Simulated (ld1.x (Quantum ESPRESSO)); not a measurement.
LDA (PZ) TM dataset for Sc (Z = 21), scalar-relativistic all-electron reference.

| Property | Result |
| --- | --- |
| Element | scandium |
| Generator | ld1.x (Quantum ESPRESSO) 7.5 |
| Type | norm-conserving Troullier–Martins (Kleinman–Bylander form) |
| Functional | LDA (PZ) |
| Relativity | scalar-relativistic |
| Frozen core | [Ar] |
| Valence charge | 3 |
| Reference configuration | 3d1 4s2 4p0 |
| Partial waves | 4p (bound, empty): rc 3.50 bohr; 3d (bound): rc 1.45 bohr; 4s (bound): rc 3.25 bohr |
| Local potential | the s channel |
| Core correction | a·sin(br)/r model core, default radius (core density twice the valence density) |

All-electron outer shells of the reference configuration (LDA (PZ), scalar-relativistic, ld1.x):

| shell | level (eV) | outermost node (bohr) | outermost maximum (bohr) |
| --- | --- | --- | --- |
| 3s | -54.71 | 0.42 | 0.92 |
| 3p | -33.56 | 0.39 | 0.97 |
| 4s | -4.30 | 1.33 | 3.06 |
| 3d | -3.42 | – | 1.10 |
| 4p | -1.52 | 1.49 | 4.03 |

Task: Does this generation succeed?

Result: No. ld1.x (Quantum ESPRESSO) 7.5 stopped with "run_pseudo: Errors in PS-KS equation": the pseudo-atom solver did not find the valence states with the expected number of nodes, which is the usual sign of a ghost state.

The calculation behind this lasted 0.76 s of wall time on one thread (processor not recorded).
